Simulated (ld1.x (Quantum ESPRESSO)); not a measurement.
## Building the ultrasoft potential for No (Z = 102) (PBE, scalar-relativistic).

```
Element                 : nobelium
Generator               : ld1.x (Quantum ESPRESSO) 7.5
Type                    : ultrasoft
Functional              : PBE
Relativity              : scalar-relativistic
Frozen core             : [Xe] 4f14 5d10 5f14
Valence charge          : 10
Reference configuration : 6s2 6p6 7s2 7p0
Partial waves           : 6s (bound): rcut 1.65, rcutus 2.25 bohr; 7s (bound): rcut 1.65, rcutus 2.25 bohr; 6p (bound): rcut 2.30, rcutus 2.95 bohr; 7p (bound, empty): rcut 2.30, rcutus 2.95 bohr; 6d channel at 0.05 Ry: rcut 2.70, rcutus 3.05 bohr
Local potential         : all-electron potential smoothed inside 2.00 bohr (lloc = -1)
Core correction         : a·sin(br)/r model core inside 1.20 bohr
Augmentation charge     : PSQ, inside the norm-conserving radii
```

Problem. Does the generator finish with these settings?

Solution. Yes, a potential is produced and its reference levels are reproduced.

Problem. Is the overlap operator S = 1 + Σ q|β⟩⟨β| positive definite (Bessel basis up to 400 Ry)?

Solution. No: its lowest eigenvalue is -0.488, in the p channel, so the generalised eigenproblem breaks down once the basis is large enough.

Test run stopped at test 1 of 7 (negative rho).

The ghost test of this file was not conclusive. Its overlap operator is not positive definite in a basis up to 400 Ry (lowest eigenvalue p -0.49), so the file is unfit for use: the generalised eigenproblem breaks down once the basis is large enough, and its test numbers describe a broken file.

The calculation behind this took 2.1 s of wall time on one thread (processor not recorded).
